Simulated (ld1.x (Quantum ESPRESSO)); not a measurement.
Building the RRKJ potential for Sn (Z = 50) (LDA (PZ), fully relativistic).

Sn (Z = 50), norm-conserving RRKJ (Kleinman–Bylander form), made with ld1.x (Quantum ESPRESSO) 7.5 (LDA (PZ), fully relativistic). Core [Kr] 4d10, reference 5s2 5p2. Waves: 5p (bound): rc 2.00 bohr; 5s (bound): rc 1.80 bohr. Local part: the s channel. Core correction: none. rho0 = 0.02.

Open shells are filled in proportion to 2j + 1 (rel_dist='average').

(1) Estimate the cutoffs (Ry, on a coarse ladder) from which the occupation-weighted sum of valence levels, in a spherical-Bessel basis at the reference potential, stays within 10 and 1 mRy of its value at 400 Ry.

(2) Does the potential have ghost states?

(3) Which valence shell sets the plane-wave cutoff?

(4) Tests: 5s2 5p1; 5s2 5p0; 5s1 5p0; 5s0 5p4; 5s1 5p3; 5s2 5p2.3; 5s2 5p1.5. Which has the largest error in its energy relative to the reference configuration, and how large is it?

## Answers

(1) 21 Ry and 45 Ry.

(2) No extra level below or beside the all-electron valence levels (p1/2, p3/2, s, d, f tested).

(3) 5s: its level needs 30 Ry to come within 1 mRy, against 21 Ry for 5p.

(4) 5s1 5p0, with +312 meV (all-electron minus pseudo) on +52.84 eV.

Time and hardware: the run behind this took 1.3 s of wall time on one thread (processor not recorded).
